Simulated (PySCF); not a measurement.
C2H6Al, doublet, geometry from GFN2-xTB (such geometries of metal compounds can be far from the true shape) (the spin is typed, not shown lowest); CASSCF(5,4)/6-31G (PySCF).

Starting point, a job that works:

PySCF was given this input:
```python
from pyscf import gto, scf, mcscf
import numpy

mol = gto.M(
    atom='''
Al    0.32681103    0.17538728    0.42436993
C     1.17816663    0.09040025   -1.40360172
H     1.22899060   -0.93213525   -1.79640347
H     2.20650524    0.47286056   -1.39213459
H     0.63194794    0.68222746   -2.14779866
C    -1.57886108   -0.30563739    0.88327671
H    -1.82425636   -1.34230856    0.62366657
H    -2.30774237    0.32601711    0.36160559
H    -1.77982181   -0.19527326    1.95620546
''',
    basis='6-31g',
    spin=1,
    verbose=4,
)

mf = scf.ROHF(mol)
mf.kernel()
mc = mcscf.CASSCF(mf, 4, 5)
mc.fix_spin_(ss=0.75)
mc.kernel()
occ = numpy.linalg.eigvalsh(mc.fcisolver.make_rdm1(mc.ci, mc.ncas, mc.nelecas))[::-1]
ss = mc.fcisolver.spin_square(mc.ci, mc.ncas, mc.nelecas)[0]
print('natural occupations', occ.round(4), ' <S^2>', round(ss, 4))
```

It converges to -321.06354 Eh.

Edit:
```diff
 mf.kernel()
-mc = mcscf.CASSCF(mf, 4, 5)
+mc = mcscf.CASSCF(mf, 44, 5)
 mc.fix_spin_(ss=0.75)
```

**Question.** What does the program do after this edit?

**Answer.** The active space reaches past the basis. The run stops with an error: `AssertionError`.

Edit:
```diff
 mc.fix_spin_(ss=0.75)
+mc.max_cycle_macro = 1
 mc.kernel()
```

**Question.** What happens when this is run?

**Answer.** max_cycle_macro is too small. The run doesn't converge: `1-step CASSCF not converged,   1 macro ( 21 JK   4 micro) steps`.

Edit:
```diff
 mf.kernel()
-mc = mcscf.CASSCF(mf, 4, 5)
+mc = mcscf.CASSCF(mf, 5, 4)
 mc.fix_spin_(ss=0.75)
```

**Question.** What happens when this is run?

**Answer.** The numbers of orbitals and electrons are swapped; PySCF takes orbitals first. The run stops with an error: `AssertionError`.
